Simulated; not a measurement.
Rn15+, configuration [Xe] 4f14 5d2.75 5f0.25 (fractional occupations, a model configuration).

All-electron calculation, scalar-relativistic Kohn-Sham, BLYP, spin-polarised, spherical densities, finite nucleus; open shells are filled with parallel spins first (spin-orbit coupling, left out, can overturn this in heavy ions); Fermi nuclear charge, rms radius 5.6915 fm. Program: a radial shooting solver on a logarithmic mesh with Libxc functionals.

Energy parts (hartree):
part                       energy
total                 -23475.5535
kinetic                26910.8599
electron-nucleus      -58115.9975
Hartree                 8139.2469
exchange-correlation    -409.6628

Orbitals (lengths in bohr, moments of r in powers of bohr; r(max) is where P^2 peaks):
| orbital | occ. | eigenvalue (hartree) | r(max) | <1/r> | <r> |
|---|---|---|---|---|---|
| 1s up | 1 | -3633.044 | 0.009128 | 109.2 | 0.01504 |
| 1s down | 1 | -3633.044 | 0.009128 | 109.2 | 0.01504 |
| 2s up | 1 | -670.6310 | 0.05342 | 25.70 | 0.06325 |
| 2s down | 1 | -670.6107 | 0.05342 | 25.70 | 0.06325 |
| 2p up | 3 | -570.6144 | 0.04490 | 22.18 | 0.05799 |
| 2p down | 3 | -570.5974 | 0.04490 | 22.18 | 0.05799 |
| 3s up | 1 | -172.5820 | 0.1507 | 9.519 | 0.1631 |
| 3s down | 1 | -172.5720 | 0.1507 | 9.519 | 0.1631 |
| 3p up | 3 | -144.2830 | 0.1519 | 8.509 | 0.1659 |
| 3p down | 3 | -144.2722 | 0.1519 | 8.510 | 0.1659 |
| 3d up | 5 | -117.1274 | 0.1238 | 7.954 | 0.1505 |
| 3d down | 5 | -117.1110 | 0.1238 | 7.954 | 0.1505 |
| 4s up | 1 | -49.19217 | 0.3371 | 4.131 | 0.3561 |
| 4s down | 1 | -49.17168 | 0.3372 | 4.131 | 0.3561 |
| 4p up | 3 | -39.90121 | 0.3572 | 3.690 | 0.3807 |
| 4p down | 3 | -39.88173 | 0.3572 | 3.689 | 0.3807 |
| 4d up | 5 | -29.68383 | 0.3613 | 3.332 | 0.3969 |
| 4d down | 5 | -29.66077 | 0.3614 | 3.332 | 0.3968 |
| 4f up | 7 | -18.54263 | 0.3191 | 2.977 | 0.4021 |
| 4f down | 7 | -18.51529 | 0.3191 | 2.980 | 0.4014 |
| 5s up | 1 | -17.51286 | 0.7091 | 1.860 | 0.7432 |
| 5s down | 1 | -17.39403 | 0.7071 | 1.869 | 0.7410 |
| 5p up | 3 | -14.60052 | 0.7793 | 1.648 | 0.8198 |
| 5p down | 3 | -14.46310 | 0.7769 | 1.654 | 0.8181 |
| 5d up | 2.75 | -11.21597 | 0.8730 | 1.419 | 0.9291 |
| 5d down | 0 | -11.07011 | 0.8709 | 1.420 | 0.9300 |
| 5f up | 0.25 | -7.81608 | 1.038 | 1.143 | 1.123 |
| 5f down | 0 | -7.68950 | 1.042 | 1.131 | 1.135 |
| 6s up | 0 | -8.72332 | 1.361 | 0.9941 | 1.368 |
| 6s down | 0 | -8.65404 | 1.369 | 0.9798 | 1.381 |
| 6p up | 0 | -7.60204 | 1.505 | 0.8966 | 1.504 |
| 6p down | 0 | -7.56172 | 1.518 | 0.8834 | 1.520 |
| 6d up | 0 | -6.22883 | 1.724 | 0.7890 | 1.706 |
| 6d down | 0 | -6.21633 | 1.740 | 0.7811 | 1.719 |
| 6f up | 0 | -4.78367 | 2.079 | 0.6754 | 2.018 |

The highest occupied level is 5f up at -212.69 eV. The configuration is held as typed, so some empty levels lie below it. Summed over all electrons, <r^2> = 15.04 bohr^2, which gives a Langevin (diamagnetic) susceptibility term of -11.9 x 10^-6 cm^3/mol. The electron density at the nucleus is 4.095e+06 e/bohr^3 (large components only). The spin density at the nucleus is -44.74 e/bohr^3 (1s -0.84, 2s -7.67, 3s -0.40, 4s 7.75, 5s -43.59).

Run time: the calculation behind this took 0.45 s of wall time on one thread (processor not recorded).
